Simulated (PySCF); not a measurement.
# Structure from NMR data

The spectra below were simulated for a compound C7H8O2P2.

1H NMR (500 MHz, computed): δ 10.32 (m, 2H), 4.21 (s, 3H), 3.48 (m, 3H).

13C{1H} NMR (computed): δ 226.2 (C), 172.7 (C), 165.4 (CH), 133.7 (C), 54.9 (CH3), 31.6 (CH3).

In vacuum, no relativistic terms, fast rotation and ring inversion assumed for equivalent nuclei, one computed conformer. Geometry from GFN2-xTB; NMR shieldings at PBE0/pcSseg-1/GIAO; PySCF 2.14.

Scale: TMS for 1H (31.72 ppm), 13C (186.93 ppm) (reference shieldings calculated alike).

Which candidate is it?
A. COC(=O)c1ccpc(C)p1
B. COC(=O)c1cpcpc1C
C. COC(=O)c1cpc(C)pc1
D. COC(=O)c1pccc(C)p1
E. COC(=O)c1pcc(C)cp1

Answers

C. 

- 6 carbon signals for 7 carbons: some carbons are equivalent by symmetry or fast rotation.
- Carbon types of the structure: 3 × C, 2 × CH, 2 × CH3, which accounts for all hydrogens.
- δC 226.2, 133.7: substituted aromatic carbon.
- δC 172.7: ester carbonyl carbon; lone-pair donation from the attached heteroatom keeps it upfield of a ketone carbonyl.
- δC 165.4: aromatic CH.
- δC 31.6: methyl carbon on an aromatic ring; saturated and bonded to C and H only.
- δH 10.32: hydrogen on an aromatic CH; ring current plus the deshielding of an ortho carbonyl group.

The others: COC(=O)c1ccpc(C)p1 would give 7 carbon signals, not 6; COC(=O)c1pcc(C)cp1 has carbons computed at 193.6, 175.2, 165.2, 148.7, 53.5, 31.2; COC(=O)c1pccc(C)p1 would give 7 carbon signals, not 6; COC(=O)c1cpcpc1C would give 7 carbon signals, not 6.

Splittings by 31P in the carbon and heteronuclear signals aren't shown, as no couplings were computed. Shifts are as computed. Against solution values, carbons near 30 ppm lie about +3 ppm off and those near 130 ppm about +5 ppm. Of 1211 compounds with measured shifts, 218 miss one by over three times the rms of a fit or turn the order of signals round; such compounds aren't used in these exercises. No couplings were computed; multiplicities are counted from neighbouring protons, with m where these are inequivalent, close in shift, in a saturated or five-membered ring or joined by F or P, and br s for small geminal =CH2 splittings.

Run times: 5 timed runs behind this (PBE0/pcSseg-1 NMR shielding; inputs of 19 atoms) needed 30 to 67 s of wall time each (median 49 s), on one thread of Arm Neoverse V1 or Arm Neoverse V2 (where recorded). Some hosts were shared with other jobs.
